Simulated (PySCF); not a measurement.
Members of one family of related compounds. Level of theory: TDDFT PBE0/def2-SVPD, vertical, gas phase, core orbitals frozen in the response (PySCF 2.14.0, density-fitted response routines). Geometries: PBE0-D3(BJ)/def2-SVP; one conformer of each isolated species. Triplets are in the Tamm–Dancoff approximation. 'Strongest' means the level of largest summed f among the lowest 10 singlets; it needn't be the same kind of state in each. Ions are computed without counter-ions or solvent.

Question: Rank by computed HOMO energy, highest first.
A. `C(#[O+])CF`
B. `[O+]#CCB(F)F`
C. `C(C#[O+])OC`
D. `[O+]#CCC(F)F`
E. `[O+]#CCC=C`
F. `[O+]#CCC(Cl)Cl`

Answer: E (-13.39 eV), F (-13.75 eV), C (-14.23 eV), D (-15.82 eV), B (-17.07 eV), A (-17.49 eV).

```csv
SMILES,HOMO (eV),gap (eV),f (S1),first f ≥ 0.01 (nm),S1 (eV),strongest (eV),S1 mainly
C=CCC#[O+],-13.39,5.49,0.007,277,4.30,7.94,H→L (69%)
[O+]#CCC(Cl)Cl,-13.75,5.45,0.001,238,4.28,5.20,H→L (100%)
COCC#[O+],-14.23,5.77,0.024,276,4.49,7.85,H→L (92%)
[O+]#CCC(F)F,-15.82,7.19,0.001,205,6.04,6.06,H→L+1 (98%)
[O+]#CCB(F)F,-17.07,8.80,0.000,159,7.14,9.42,H→L (97%)
[O+]#CCF,-17.49,7.97,0.000,170,6.23,7.31,H→L (100%)
```

H and L stand for HOMO and LUMO.

Time and hardware: 6 timed runs behind this (TDDFT PBE0/def2-SVPD; inputs of 6 to 10 atoms) took 18 s to 2 min of wall time each (median 58 s), on one thread (processor not recorded).
